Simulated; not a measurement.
Reactions of `CN(C)[SiH](N)F`.

Computed with an electronic-structure code on PBE0-D4/def2-TZVP structures; ΔE is electronic, products minus reactants. CCSD(T)/CBS is the MP2 limit (def2-TZVPP, def2-QZVPP) plus CCSD(T) − MP2 in def2-TZVPP, frozen cores. This one scheme is used for every species. Functionals use def2-TZVPP. Elements past krypton have def2 core potentials. For Ge, In, Sn outer-core shells are correlated without core-valence functions, which leaves a few kJ/mol of doubt a bond. Scalar relativity is left out up to krypton. One conformer a species, not always the lowest.

| reaction | ωB97X-V (kcal/mol) | MP2/CBS(def2) (kcal/mol) |
| --- | --- | --- |
| `CN(C)[SiH](N)F` + `CCC(C)(C)CC` → `CCC(C)(CC)CC` + `CN[SiH](N)F` | -4.9 | -5.9 |
| `CN(C)[SiH](N)F` + `O=CF` → `CC(=O)F` + `CN[SiH](N)F` | -15.0 | -14.7 |
| `CN(C)[SiH](N)F` + `N[SiH](O)F` → `N[Si@@H](F)O[Si@@H](N)F` + dimethylamine | -13.8 | -13.0 |
| `CN(C)[SiH](N)F` + `BN` → `BNC` + `CN[SiH](N)F` | 0.9 | 1.2 |
| `CN(C)[SiH](N)F` + `[NH2][InH][Cl]` → `[CH3][In]([NH2])[Cl]` + `CN[SiH](N)F` | -12.0 | -16.0 |
| `CN(C)[SiH](N)F` + CH₃SH → `CS[SiH](N)F` + dimethylamine | 1.7 | 1.6 |
| `CN(C)[SiH](N)F` + CH₃NH₂ → `CN[SiH](N)F` + dimethylamine | -0.2 | 0.2 |
| `CN(C)[SiH](N)F` + `[NH2][GeH2][OH]` → `[NH2][GeH2][O][SiH](N)F` + dimethylamine | -17.2 | -16.3 |
| `CN(C)[SiH](N)F` + `N[SiH](F)S` → `N[Si@@H](F)S[Si@@H](N)F` + dimethylamine | 0.5 | 0.3 |
| `CN(C)[SiH](N)F` + `[OH][SnH3]` → `N[SiH](F)[O][SnH3]` + dimethylamine | -15.9 | -15.7 |

Problem. Give the CCSD(T)/CBS values in the same order. (Best estimate.)

Solution. The program gave: -5.7, -14.9, -13.7, 0.7, -14.6, 2.0, 0.0, -16.8, 0.8, -16.3 kcal/mol.

Largest T1 diagnostic: 0.016, for `O=CF`.

Wall times of runs on species here (4 to 26 atoms): PBE0-D4/def2-TZVPP single point (22 runs), 0.35 to 19 s each on 2 to 6 threads, plus one NVIDIA H100 GPU for 5 of the runs; PBE0-D4/def2-TZVP vibrational analysis (15 runs), 5.5 s to 3.3 min each on 2 to 4 threads, plus one NVIDIA H100 GPU for one of the runs. They ran on various AMD EPYC, Arm Neoverse and Intel Xeon processors (where recorded). Some hosts and some GPUs were shared, and the program was a development build.
